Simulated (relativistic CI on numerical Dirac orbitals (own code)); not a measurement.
**Forbidden transitions in Lv16+**

Computed by Dirac-Coulomb-Breit CI, KLI orbitals optimised for each configuration, model QED (radiative potential, 1s self-energy scaled to tabulated hydrogen-like ionisation energies up to Z = 110 and extrapolated), unscaled Slater integrals (own radial code, finite nucleus).

CI space (outside the closed core [Xe] 4f14 5d10): 5f14 6s2 6p6, 5f14 6s2 6p5 6d, 5f14 6s2 6p5 6f, 5f14 6s 6p6 6d, 5f13 6s2 6p6 5g, 5f14 6s2 6p5 7s, 5f13 6s2 6p6 6d, 5f14 6s2 6p5 6g, 5f14 6s 6p6 6f, 5f13 6s2 6p6 7s, 5f14 6s2 6p5 7p, 5f14 6s2 6p5 5g, 5f14 6s 6p6 6g, 5f13 6s2 6p6 7p, 5f13 6s2 6p6 6f, 5f14 6s2 6p5 7d, 5f14 6s2 6p5 8s, 5f14 6p6 6d2, 5f14 6p5 6d3, 5f14 6p5 6d2 6f, 5f13 6p6 5g 6d2, 5f14 6p5 6d2 7s, 5f13 6p6 6d3. Double excitations out of closed p, d and f shells are left out; levels of such configurations are missing from the list, as are those of other unlisted configurations, and high levels can miss mixing partners. These lack a partner that the ground configuration has and come out too high: 5f14 6s2 6p5 6g, 5f13 6s2 6p6 7s, 5f14 6s2 6p5 7p, 5f14 6s2 6p5 5g, 5f13 6s2 6p6 7p.

```
λ vac (nm)                      Lower                       Upper  Type   A (s⁻¹)  E lower (eV)  E upper (eV)
    16.097  5f14 6s2 6p5 6d 3F°_3 [4]  5f13 6s2 6p6 6d 3D°_2 [32]    M1  1.51e+05        63.221       140.244
    16.252  5f14 6s2 6p5 6d 3F°_3 [4]  5f13 6s2 6p6 6d 3H°_5 [31]    E2  5.27e+04        63.221       139.511
    16.626  5f14 6s2 6p5 6d 3P°_1 [3]  5f14 6s2 6p5 6d 3F°_2 [28]    M1  9.88e+04        61.921       136.495
    16.921  5f14 6s2 6p5 6d 3F°_3 [4]  5f14 6s2 6p5 6d 3F°_2 [28]    E2  4.64e+05        63.221       136.495
    16.921  5f14 6s2 6p5 6d 3F°_3 [4]  5f14 6s2 6p5 6d 3F°_2 [28]    M1  1.54e+06        63.221       136.495
    17.053  5f14 6s2 6p5 6d 3D°_2 [5]  5f14 6s2 6p5 6d 3F°_2 [28]    E2  4.01e+05        63.789       136.495
    17.053  5f14 6s2 6p5 6d 3D°_2 [5]  5f14 6s2 6p5 6d 3F°_2 [28]    M1  5.43e+05        63.789       136.495
    17.598  5f14 6s2 6p5 6d 3F°_4 [6]  5f13 6s2 6p6 6d 3F°_3 [33]    M1  8.09e+04        70.123       140.576
    19.843  5f14 6s2 6p5 6d 3F°_4 [6]  5f13 6s2 6p6 6d 3G°_5 [25]    E2  6.55e+04        70.123       132.606
    20.192  5f14 6s2 6p5 6d 3P°_1 [3]  5f13 6s2 6p6 6d 3F°_3 [16]    E2  8.04e+04        61.921       123.324
    20.440  5f14 6s2 6p5 6d 3F°_3 [4]  5f13 6s2 6p6 6d 3G°_4 [17]    E2  5.34e+04        63.221       123.878
    20.564  5f14 6s2 6p5 6d 3F°_4 [6]  5f13 6s2 6p6 6d 3H°_6 [19]    E2  7.40e+04        70.123       130.416
    20.634  5f14 6s2 6p5 6d 3D°_2 [5]  5f13 6s2 6p6 6d 3G°_4 [17]    E2  1.04e+05        63.789       123.878
    20.826  5f14 6s2 6p5 6d 3D°_2 [5]  5f13 6s2 6p6 6d 3F°_3 [16]    E2  8.34e+04        63.789       123.324
    20.913  5f14 6s2 6p5 6d 3P°_1 [3]  5f13 6s2 6p6 6d 3P°_2 [12]    E2  9.80e+04        61.921       121.207
    20.936  5f14 6s2 6p5 6d 3D°_3 [8]  5f13 6s2 6p6 6d 3G°_5 [25]    E2  7.98e+04        73.386       132.606
    20.993  5f14 6s2 6p5 6d 3F°_3 [4]  5f13 6s2 6p6 6d 3H°_5 [13]    E2  1.09e+05        63.221       122.282
    21.037  5f14 6s2 6p5 6d 3D°_3 [8]  5f13 6s2 6p6 6d 3F°_4 [24]    E2  9.93e+04        73.386       132.322
    30.729  5f14 6s2 6p5 6d 3P°_1 [3]  5f14 6s2 6p5 7s 3P°_2 [10]    E2  9.26e+04        61.921       102.268
    38.570  5f14 6s2 6p5 6d 3F°_4 [6]  5f14 6s2 6p5 7s 3P°_2 [10]    E2  1.14e+05        70.123       102.268
```

Terms are leading LS components. Brackets give the number of a level in order of energy, since labels repeat. The list gives strong lines, with weight on those to low levels, among the lowest 181 of 2170 levels, so that lines to higher ones, which can be the strongest, are missing. Levels whose partners in the same complex of configurations lie outside the list can be far off, and so can their lines. Rates are taken at the computed energies, electric ones in the length gauge.

At this charge energies of transitions that change n are usually good to better than 1 %, and those within a shell (Δn = 0) to a few per cent.

LS names give the leading component of a level, which can be under half, so a name can repeat, a term be missing and a line seem to break the LS rules.

The run behind this took 8.4 s of wall time on one thread of Intel Xeon Platinum 8259CL (Skylake/Cascade Lake). The host was shared, so the time is rough.
